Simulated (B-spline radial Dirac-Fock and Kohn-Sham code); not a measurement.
# Form factor and incoherent scattering function of Ho

System: the Ho atom in the configuration [Xe] 4f11 5d1 6s1 (not the ground configuration).

Calculated with a radial finite-basis atomic code, using Dirac-Fock orbitals of the configuration average with a finite nucleus. f₀ is the Fourier transform of the spherical electron density, S the Waller-Hartree incoherent function, and s = sin θ/λ. The electron scattering factor follows from the Mott-Bethe formula f_e = 0.023934 Å⁻¹·(Z − f₀)/s².

| s (Å⁻¹) | f₀ | S | f_e (Å) |
| --- | --- | --- | --- |
| 0 | 67.000 | 0.000 | – |
| 0.05 | 65.656 | 1.797 | 12.867 |
| 0.1 | 62.830 | 4.480 | 9.981 |
| 0.15 | 59.604 | 7.149 | 7.868 |
| 0.2 | 56.169 | 9.818 | 6.481 |
| 0.25 | 52.655 | 12.316 | 5.493 |
| 0.3 | 49.233 | 14.638 | 4.725 |
| 0.35 | 46.025 | 16.809 | 4.098 |
| 0.4 | 43.082 | 18.827 | 3.578 |
| 0.45 | 40.404 | 20.681 | 3.143 |
| 0.5 | 37.966 | 22.382 | 2.780 |
| 0.6 | 33.684 | 25.423 | 2.215 |
| 0.7 | 30.038 | 28.139 | 1.805 |
| 0.8 | 26.926 | 30.626 | 1.499 |
| 0.9 | 24.302 | 32.925 | 1.262 |
| 1 | 22.129 | 35.066 | 1.074 |
| 1.1 | 20.355 | 37.071 | 0.923 |
| 1.2 | 18.914 | 38.951 | 0.799 |
| 1.4 | 16.748 | 42.318 | 0.614 |
| 1.6 | 15.123 | 45.128 | 0.485 |
| 1.8 | 13.716 | 47.419 | 0.394 |
| 2 | 12.385 | 49.296 | 0.327 |
| 2.5 | 9.371 | 52.829 | 0.221 |
| 3 | 7.174 | 55.404 | 0.159 |
| 3.5 | 5.849 | 57.397 | 0.119 |
| 4 | 5.083 | 58.978 | 0.093 |
| 5 | 4.137 | 61.294 | 0.060 |
| 6 | 3.323 | 62.846 | 0.042 |

f₀ starts at the number of electrons, 67, and has fallen to half at s ≈ 0.61 Å⁻¹. The sum of ⟨r²⟩ over the electrons is 82.75 bohr². It fixes the forward electron scattering factor, f_e(0) = (a₀/3)Σ⟨r²⟩ = 14.597 Å.
